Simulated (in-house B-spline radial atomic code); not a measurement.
The outermost shell (largest non-relativistic mean radius) with and without relativity; Dirac values are averaged over j. Computed with a radial B-spline atomic code at the basis-set limit: non-relativistic Hartree-Fock and Dirac-Hartree-Fock, averages of the configuration (point nuclei without relativity, finite nuclei with it).

For ions that NIST doesn't list, the configuration is carried over from the isoelectronic series.

```tsv
ion	configuration	outermost shell	radius non-relativistic (bohr)	radius Dirac (bohr)	radius change (%)	level non-relativistic (eV)	level Dirac (eV)	spin-orbit splitting (eV)
Ar+	[Ne] 3s2 3p5	3p	1.5585	1.5574	-0.064762	-28.445	-28.432	0.21573
Ba+	[Xe] 6s1	6s	4.6929	4.539	-3.2785	-9.082	-9.3925	-
Os+	[Xe] 4f14 5d6 6s1	6s	3.2576	2.9125	-10.594	-13.402	-15.419	-
Rn+	[Xe] 4f14 5d10 6s2 6p5	6p	2.4235	2.3442	-3.2744	-19.903	-20.354	4.4458
Ra+	[Rn] 7s1	7s	4.9891	4.5165	-9.4733	-8.565	-9.4937	-
Ts+	[Rn] 5f14 6d10 7s2 7p4	7p	2.8333	2.6422	-6.7472	-16.729	-18.282	10.233
```

Cost: 12 timed runs behind this needed 0.04 to 2.4 s of wall time each (median 0.56 s), on one thread (processor not recorded).
